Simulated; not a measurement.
`[OH][Zn][CH2]Cl` + H₂ → `Cl[CH2][ZnH]` + H₂O at 400 K and 1 bar (hydrogenolysis of a Zn–O bond).

Isolated molecules relaxed with PBE0-D4/def2-TZVP; ΔE leaves out vibrations. CCSD(T)/CBS is the MP2 limit (def2-TZVPP, def2-QZVPP) plus CCSD(T) − MP2 in def2-TZVPP, frozen cores. This one scheme is used for every species. Scalar relativity is left out up to krypton. Each species was taken in one conformer, which may not be the lowest.

```tsv
species	CCSD(T)/CBS energy (Eh)	H − E (kJ/mol)	S (J/(mol·K))
`[OH][Zn][CH2]Cl`	-2353.20437	134.5	371.0
H₂	-1.17544	38.0	139.0
`Cl[CH2][ZnH]`	-2277.98947	110.2	321.6
H₂O	-76.37941	69.8	198.6
```

H − E and S are ideal-gas, rigid-rotor, harmonic terms from PBE0-D4/def2-TZVP, for one conformer and one mirror image of each species. The MP2-based limit puts H₂ 0.8 mEh under its directly extrapolated value; such offsets cancel only in part. 1 Eh = 2625.50 kJ/mol, R = 8.31446 J/(mol·K).

By hand: ΔE, ΔH, ΔS and ΔG.

ΔE = (-2277.98947) + (-76.37941) − (-2353.20437) − (-1.17544) = 0.01093 Eh = 28.7 kJ/mol. Δ(H − E) = 110.2 + 69.8 − 134.5 − 38.0 = 7.5, so ΔH = 36.2 kJ/mol. ΔS = 321.6 + 198.6 − 371.0 − 139.0 = 10.2 J/(mol·K). ΔG = 36.2 − 400 × (10.2)/1000 = 32.1 kJ/mol.

By hand: the equilibrium constant, and the temperature at which ΔG would vanish if ΔH and ΔS stayed fixed.

log₁₀ K = −ΔG/(RT ln 10) = -4.2. ΔG = 0 at ΔH/ΔS = 3549 K, far beyond where these terms or the molecules hold.

The number of gas molecules stays the same, so ΔS is small and ΔH decides. A doubt of 5 kJ/mol in ΔE shifts log₁₀ K by 0.7 here. Other conformers and mirror images would add mixing entropy, several J/(mol·K) or more a flexible species. Modes under 60 cm⁻¹, often nearly free rotors, make the harmonic entropy too high. These are equilibria of isolated gas molecules and say nothing of rates. Largest T1 diagnostic: 0.015 (customary marks: 0.02 for closed shells, 0.045 for open ones).

Wall-clock times of runs on species here (2 to 7 atoms): CCSD(T)/def2-TZVPP single point (2 runs), 0.1 to 0.3 s each; CCSD(T)/def2-QZVPP single point (2 runs), 0.15 to 1.4 s each; PBE0-D4/def2-TZVPP single point (4 runs), 0.05 to 4.4 s each; PBE0-D4/def2-TZVP relaxation (4 runs), 0.15 s to 4.5 min each; PBE0-D4/def2-TZVP vibrational analysis (4 runs), 0.15 s to 2.5 min each. They ran on 2 threads of Arm Neoverse V2 (where recorded). Some hosts were shared with other jobs. The program was a development build.
